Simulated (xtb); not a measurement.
The xtb input, for PN in a triplet state (an excited state: the ground state is a singlet):
```
$ xtb mol.xyz --gfn 2 --chrg 0 --uhf 2 --json

# file mol.xyz
2

N     -0.00000000    -0.00000000    -0.99436149
P      0.00000000     0.00000000     0.46403536
```

**Question.** What does this run give for the partial charges in atom order, total energy, dipole moment?

**Answer.** 
```yaml
partial_charges_in_atom_order: N1 -0.11, P2 0.11
total_energy: -5.2564 Eh
dipole_moment: 0.64 D
```
